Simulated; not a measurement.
`FB(F)Cl` + ethanol → `CCOB(F)Cl` + H–F at 298.15 K and 1 bar (ligand exchange at a B–F bond).

Calculated with an electronic-structure code (gas phase, PBE0-D4/def2-TZVP geometries, no zero-point term in ΔE). CCSD(T)/CBS adds triple-zeta CCSD(T) − MP2 to the extrapolated MP2 energy (def2 sets, frozen cores). This one scheme is used for every species. Each species was taken in one conformer, which may not be the lowest.

| species | CCSD(T)/CBS energy (Eh) | H − E (kJ/mol) | S (J/(mol·K)) |
| --- | --- | --- | --- |
| `FB(F)Cl` | -684.31926 | 41.0 | 275.6 |
| `CCO` | -154.88256 | 224.2 | 269.4 |
| `CCOB(F)Cl` | -738.80871 | 230.4 | 350.7 |
| H–F | -100.39570 | 33.5 | 173.6 |

H − E and S are ideal-gas, rigid-rotor, harmonic terms from PBE0-D4/def2-TZVP, for one conformer and one mirror image of each species. 1 Eh = 2625.50 kJ/mol, R = 8.31446 J/(mol·K).

By hand: ΔE, ΔH, ΔS and ΔG.

ΔE = (-738.80871) + (-100.39570) − (-684.31926) − (-154.88256) = -0.00259 Eh = -6.8 kJ/mol. Δ(H − E) = 230.4 + 33.5 − 41.0 − 224.2 = -1.3, so ΔH = -8.1 kJ/mol. ΔS = 350.7 + 173.6 − 275.6 − 269.4 = -20.7 J/(mol·K). ΔG = -8.1 − 298.15 × (-20.7)/1000 = -1.9 kJ/mol.

By hand: the equilibrium constant, and the temperature at which ΔG would vanish if ΔH and ΔS stayed fixed.

log₁₀ K = −ΔG/(RT ln 10) = 0.3. ΔG = 0 at ΔH/ΔS = 391 K, though so small a ΔH makes that figure unsure.

TΔS isn't small against ΔH here. The sign of ΔG lies within the doubt. A doubt of 5 kJ/mol in ΔE shifts log₁₀ K by 0.9 here. Other conformers and mirror images would add mixing entropy, several J/(mol·K) or more a flexible species. Modes under 60 cm⁻¹, often nearly free rotors, make the harmonic entropy too high. These are equilibria of isolated gas molecules and say nothing of rates. Largest T1 diagnostic: 0.012 (customary marks: 0.02 for closed shells, 0.045 for open ones).

Wall-clock times of runs on species here (2 to 11 atoms): PBE0-D4/def2-TZVP relaxation (4 runs), 0.76 to 32 s each; PBE0-D4/def2-TZVP vibrational analysis (4 runs), 1.2 s to 2.6 min each. They ran on 2 to 4 threads of AMD EPYC 7B13 (where recorded). Some hosts were shared, so the times are rough. The program was a development build.
